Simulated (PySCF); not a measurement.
Identify the unknown among the candidates.

All candidates are C8H9Cl.

* 13C NMR: chemical shifts (computed TMS as zero) by class: 144.8 (1 C), 143.7 (1 C), 89.8 (1 C), 74.3 (1 C), 55.9 (1 C), 52.6 (1 C), 38.6 (1 C), 34.0 (1 C) ppm [GIAO B3LYP/pcSseg-1]
* UV, strongest line: among the 10 lowest singlet transitions: S3 at 6.40 eV (194 nm, f = 0.094) [TDDFT B3LYP/def2-SVPD]
* Rotational structure: rotational constants A, B, C: 1.909, 1.130, 0.872 GHz [PBE0-D3(BJ)/def2-SVP]
* Valence photoelectron: vertical ionisation energy: 9.10 eV [ΔSCF B3LYP/def2-SVPD]
* 1H NMR: chemical shifts (computed TMS as zero) by class: 5.91 (1 H), 5.63 (1 H), 3.31 (1 H), 2.95 (1 H), 2.57 (1 H), 2.31 (1 H), 2.29 (1 H), 2.02 (1 H), 1.92 (1 H) ppm [GIAO B3LYP/pcSseg-1]
* Triplet: lowest triplet excitation (Tamm–Dancoff): 4.24 eV [TDA B3LYP/def2-SVPD]
* NMR, other nuclei: isotropic shieldings of nuclei other than C and H, by class: 845 (1 Cl) ppm [GIAO B3LYP/pcSseg-1]
* UV, first state: lowest singlet excitation: 5.99 eV (207 nm, f = 0.054) [TDDFT B3LYP/def2-SVPD]

Gas-phase values; electronic properties from PySCF, density fitting. Levels stand in brackets. Isolated species at its PBE0-D3(BJ)/def2-SVP geometry (one conformer only). Each NMR value is the plain mean over a class of atoms that symmetry, rotation or inversion makes alike.

Task: Which candidate is it?
A. `ClCC1=CC2(C=C1)CC2`
B. `Cl/C=C/C#CC1CCC1`
C. `C#CC(Cl)=C1CCCC1`
D. `C#C[C@]1(CCl)C=CCC1`
E. `CCc1cccc(Cl)c1`

Result: D. It is `C#C[C@]1(CCl)C=CCC1`. Numbering: `[CH:1]#[C:2][C@:3]1([CH2:4][Cl:5])[CH:6]=[CH:7][CH2:8][CH2:9]1`. Its formula, C8H9Cl, gives 4 degrees of unsaturation: 1 ring and 3 π bonds in the structure found. 8 carbons fall into 8 classes; from least to most shielded: alkene CH carbon [C6] (144.8 ppm), alkene CH carbon [C7] (143.7 ppm), alkyne carbon [C2] (89.8 ppm), terminal alkyne carbon [C1] (74.3 ppm), sp3 C–Cl carbon [C4] (55.9 ppm), allylic carbon [C3] (52.6 ppm), ring CH2 carbon [C9] (38.6 ppm), allylic carbon [C8] (34.0 ppm). Hydrogen classes from least to most shielded: 1 H on an alkene CH carbon, C7 (5.91 ppm), 1 H on an alkene CH carbon, C6 (5.63 ppm), 1 H on an sp3 C–Cl carbon, C4 (3.31 ppm), 1 H on an sp3 C–Cl carbon, C4 (2.95 ppm), 1 H on a ring CH2 carbon, C9 (2.57 ppm), 1 H on an allylic carbon, C8 (2.31 ppm), 1 H on an allylic carbon, C8 (2.29 ppm), 1 H on a terminal alkyne carbon, C1 (2.02 ppm), 1 H on a ring CH2 carbon, C9 (1.92 ppm). The other shieldings belong to: 845 ppm, alkyl chlorine [Cl5]. The first electron is taken from the HOMO, whose largest Löwdin shares are 0.25 on an alkene CH carbon, 0.24 on an alkene CH carbon, 0.10 on the terminal alkyne carbon and 0.09 on the alkyne carbon. The optimised geometry has point group C1 and is an asymmetric top.

The others, at the same levels:
- `ClCC1=CC2(C=C1)CC2` fails: it has 7 carbon classes against 8; its computed 13C shifts are 150.0 (1 C), 149.7 (1 C), 144.9 (1 C), 138.6 (1 C), 48.5 (1 C), 39.6 (1 C), 15.7 (2 C) ppm, 1H shifts are 6.68 (1 H), 6.14 (1 H), 5.93 (1 H), 4.25 (2 H), 1.48 (2 H), 1.46 (2 H) ppm and lowest singlet excitation is 4.67 eV (266 nm, f = 0.044) (against 5.99 eV).
- `C#CC(Cl)=C1CCCC1` fails: its computed 13C shifts are 168.1 (1 C), 117.6 (1 C), 89.3 (1 C), 82.1 (1 C), 38.0 (1 C), 37.8 (1 C), 31.2 (1 C), 30.1 (1 C) ppm, 1H shifts are 3.36 (1 H), 2.51 (2 H), 2.48 (2 H), 1.67 (2 H), 1.66 (2 H) ppm and lowest singlet excitation is 4.93 eV (251 nm, f = 0.004) (against 5.99 eV).
- `CCc1cccc(Cl)c1` fails: its computed 13C shifts are 153.9 (1 C), 147.9 (1 C), 135.3 (1 C), 135.2 (1 C), 132.5 (1 C), 131.8 (1 C), 34.5 (1 C), 21.8 (1 C) ppm, 1H shifts are 7.20 (1 H), 7.14 (1 H), 7.14 (1 H), 6.97 (1 H), 2.43 (2 H), 1.16 (3 H) ppm and lowest singlet excitation is 5.10 eV (243 nm, f = 0.005) (against 5.99 eV).
- `Cl/C=C/C#CC1CCC1` fails: its computed lowest singlet excitation is 4.81 eV (258 nm, f = 0.000) (against 5.99 eV), vertical ionisation energy is 8.36 eV (against 9.10 eV) and lowest triplet excitation (Tamm–Dancoff) is 3.11 eV (against 4.24 eV).

Each candidate is one conformer, not necessarily the lowest. Dipoles, sizes and rotational constants follow the conformer. The torsions of the flexible species, by atom-mapped SMILES:
- `[Cl:1][CH2:2][C:3]1=[CH:4][C:5]2([CH:6]=[CH:7]1)[CH2:8][CH2:9]2`: Cl1–C2–C3–C4 121°
- `[CH3:1][CH2:2][c:3]1[cH:4][cH:5][cH:6][c:7]([Cl:8])[cH:9]1`: C1–C2–C3–C4 -89°

The conformers of `C#C[C@]1(CCl)C=CCC1` and `C#CC(Cl)=C1CCCC1` aren't listed.

Wall-clock times with 18 atoms in the input: B3LYP/pcSseg-1 NMR shielding (4 runs), 25 to 33 s each; PBE0-D3(BJ)/def2-SVP geometry optimisation, 94 s; TDDFT B3LYP/def2-SVPD (5 runs), 2.1 to 8.8 min each. They ran on one thread (processor not recorded). The times give a sense of scale, and aren't a controlled comparison.
